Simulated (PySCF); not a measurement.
Compound: C3H10Ge.
SMILES with atom numbers: `[CH3:1][GeH:2]([CH3:3])[CH3:4]` (hydrogens: H5, H6, H7 on C1; H8 on Ge2; H9, H10, H11 on C3; H12, H13, H14 on C4)

Structure used (PBE0-D3(BJ)/def2-TZVP), in Å, numbered top down from 1:
```xyz
14
C3H10Ge angstrom
C     -0.1539    1.7549   -0.5737
Ge     0.1221    0.1328    0.4853
C      1.5849   -0.9188   -0.2782
C     -1.5191   -0.9313    0.5133
H      0.7483    2.3684   -0.5828
H     -0.4034    1.4935   -1.6041
H     -0.9710    2.3495   -0.1620
H      0.4916    0.5323    1.9342
H      1.7533   -1.8265    0.3035
H      1.3483   -1.2056   -1.3048
H      2.5096   -0.3394   -0.2868
H     -1.7965   -1.2221   -0.5020
H     -2.3439   -0.3618    0.9447
H     -1.3812   -1.8381    1.1045
```

All values: wB97X-D/pcSseg-2 (PySCF, non-relativistic), on one gas-phase PBE0-D3(BJ)/def2-TZVP geometry that isn't relaxed in the solvent. The solvent is an IEF-PCM continuum (van der Waals radii × 1.2). Only the electrostatic response of the medium enters. Spin–orbit coupling is left out although an atom past zinc is present.

Gas phase at wB97X-D/pcSseg-2: HOMO -10.12 eV, LUMO 2.18 eV, dipole 0.52 D.

Q: What does the continuum do to the energy, the frontier levels and the dipole at wB97X-D/pcSseg-2 in chloroform?

A: 
| solvent | ε | E(solvent) − E(gas) (kcal/mol) | polarisation term (kcal/mol) | distortion of the solute (kcal/mol) | HOMO (eV) | LUMO (eV) | dipole (D) |
| --- | --- | --- | --- | --- | --- | --- | --- |
| chloroform | 4.711 | -0.90 | -0.95 | 0.05 | -10.02 | 2.32 | 0.67 |

The polarisation term is half the interaction of the solute with the surface charges that it induces; the rest is the cost of distorting the solute's density. The sum is the electrostatic part of solvation alone.

Q: Give the dipole vector in the frame of the coordinates (D, pointing from negative to positive charge), gas and chloroform.

A: Gas (-0.12, -0.13, -0.48), solvent (-0.16, -0.17, -0.62). Its length changes by +30 % and its direction by less than 1°.

The pairwise dispersion term of wB97X-D wasn't added to the energies; at a given geometry it leaves orbitals and properties as they are.

Timing: of two timed runs behind this (wB97X-D/pcSseg-2 NMR shielding; inputs of 14 atoms), the shorter took 63 s of wall time and the longer 65 s, on one thread of Intel Xeon Platinum 8488C. The hosts were shared with other jobs, which can slow a run.
